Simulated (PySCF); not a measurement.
# U(58+): ionisation energy

U(58+) [Ar] 3d10 4s2 4p4 [4p1/2^2 4p3/2^2, M_J = 2] → U(59+) [Ar] 3d10 4s2 4p3 [4p1/2^2 4p3/2^1, M_J = 3/2], as a difference of total energies. Calculation: PySCF 2.14, in an even-tempered Gaussian basis (16 s from 9.9 bohr⁻², ratio 2.8; 14 p from 13 bohr⁻², ratio 2.8; 8 d from 23 bohr⁻², ratio 2.8; 4 f from 55 bohr⁻², ratio 3); the two-component X2C-1e Hamiltonian. Correlated levels: [Ne] frozen; the 78 highest virtual spinors dropped. "Screened" scales the spin-orbit matrix elements by Boettger's factors to mimic the two-electron term; Breit and QED terms are absent.

| method | ionisation energy (eV) |
| --- | --- |
| GHF (spin-free) | 3818.9 |
| GMP2 (spin-free) | 3820.3 |
| GHF (screened spin-orbit) | 3746.5 |
| GMP2 (screened spin-orbit) | 3747.5 |

Breit and QED terms and the two-electron picture change are absent.

The spin-free rows relax to the high-spin LS determinant and lack the spin-orbit shift.

The labels give the starting determinants; with spin-orbit coupling the two ends relaxed to ⟨J²⟩ = 6.00, ⟨L²⟩ = 3.44, ⟨S²⟩ = 1.52 and ⟨J²⟩ = 3.75, ⟨L²⟩ = 2.73, ⟨S²⟩ = 1.58.

For comparison: 3753 ± 6 eV (theoretical estimate listed by NIST; NIST Atomic Spectra Database, ionization energies).
